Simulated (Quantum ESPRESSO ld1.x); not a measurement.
Fr II, 86 electrons, occupied as [Hg] 6p4 6d2 (not the ground configuration). Method: Dirac Kohn-Sham, BLYP, spin-unpolarised, spherical densities, point nucleus; open shells fill j = l - 1/2 first; computed with ld1.x of Quantum ESPRESSO 7.5.

Normalised radial functions P(r) = r R(r) (large component), r in bohr:

```
   r/bohr * 5d5/2, o 6s1/2, + 6p1/2 (the largest magnitude, 1.11, reaches the edge; | marks zero, & curves that meet)
0.0007944                             &o
0.0009248                             &o
 0.001085                             &o
 0.001274                             &o
 0.001495                             & o
 0.001754                             & o
 0.002042                             & o
 0.002396                             & o
 0.002812                             & o
   0.0033                             *+o
 0.003872                             *+ o
 0.004544                             *+ o
  0.00529                             *+ o
 0.006208                             *+ o
 0.007285                             *+ o
 0.008549                             * &
  0.01003                             * &
  0.01168                             * &
  0.01371                             *o +
  0.01608                             o* +
  0.01888                            o|* +
  0.02215                           o |* +
  0.02579                          o  | * +
  0.03026                          o  | *+
  0.03551                         o   |  &
  0.04167                         o   | + *
   0.0489                         o   |+    *
  0.05693                           o +      *
  0.06681                           + o       *
   0.0784                          +  | o       *
  0.09201                         +   |   o     *
    0.108                        +    |     o   *
   0.1267                         +   |     o *
   0.1475                           + |   &
   0.1731                             &o
   0.2031                       *  o  |   +
   0.2384                  *   o      |     +
   0.2797               *     o       |      +
   0.3257               *       o     |    +
   0.3822                  *         o|+
   0.4485                         +*  |    o
   0.5263                     +       |     *   o
   0.6176                  +          |           o   *
    0.719                    +        |        o             *
   0.8437                         +   | o                        *
   0.9901                      o      |  +                       *
    1.162              o              |         +             *
    1.364        o                    |                + *
    1.587       o                     |            *      +
    1.863         o                   |       *           +
    2.186             o               |    *            +
    2.565                  o          | *           +
     3.01                       o     |*       +
    3.533                          o  *     +
    4.113                            o*  +
    4.826                            o*+
    5.664                             &+
    6.647                             &
      7.8                             &
     9.08                             &
    10.66                             &
     12.5                             &
```

5d5/2: eigenvalue -66.000 eV, 2 radial nodes at r = 0.171, 0.476 bohr, <r> = 1.05 bohr, 90 % of the charge inside 1.54 bohr. 6s1/2: eigenvalue -38.131 eV, 5 radial nodes at r = 0.0170, 0.0690, 0.178, 0.395, 0.881 bohr, <r> = 1.73 bohr, 90 % of the charge inside 2.47 bohr. 6p1/2: eigenvalue -24.885 eV, 4 radial nodes at r = 0.0574, 0.169, 0.399, 0.935 bohr, <r> = 1.98 bohr, 90 % of the charge inside 2.87 bohr.

The calculation behind this took 1.6 s of wall time on one thread (processor not recorded).
